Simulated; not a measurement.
Reactions of CH₇BOSi₂, SMILES `OB[SiH]1C[SiH2]1`.

Calculated with an electronic-structure code (gas phase, PBE0-D4/def2-TZVP geometries, no zero-point term in ΔE). CCSD(T)/CBS adds triple-zeta CCSD(T) − MP2 to the extrapolated MP2 energy (def2 sets, frozen cores). This one scheme is used for every species. Functionals use def2-TZVPP. Each species was taken in one conformer, which may not be the lowest. Close contacts that the SMILES don't draw, and that count in the energies: S···B 2.14 Å in `BCSBO`.

```
                                                           reaction  ωB97X-V (kJ/mol)  PBE-D4 (kJ/mol)  CCSD(T)/CBS(def2) (kJ/mol)
`OB[SiH]1C[SiH2]1` + `C[O][AlH2]` → `COBO` + `[AlH2][SiH]1C[SiH2]1`               -54              -75                         -62
           `OB[SiH]1C[SiH2]1` + `OCO` → `OBOCO` + `C1[SiH2][SiH2]1`              -137             -120                        -134
  `OB[SiH]1C[SiH2]1` + `[SiH3]Cl` → `Cl[SiH]1C[SiH2]1` + `OB[SiH3]`                17               20                          21
           `OB[SiH]1C[SiH2]1` + `BCS` → `BCSBO` + `C1[SiH2][SiH2]1`              -107             -117                        -112
```

Largest T1 diagnostic: 0.015, for `OB[SiH]1C[SiH2]1`.

Wall times of runs on species here (5 to 12 atoms): PBE-D4/def2-TZVPP single point (12 runs), 0.85 to 7 s each; PBE0-D4/def2-TZVP vibrational analysis (8 runs), 13 s to 6.6 min each. They ran on 2 to 4 threads of various AMD EPYC, Arm Neoverse and Intel Xeon processors (where recorded). Some hosts were shared, and the program was a development build.
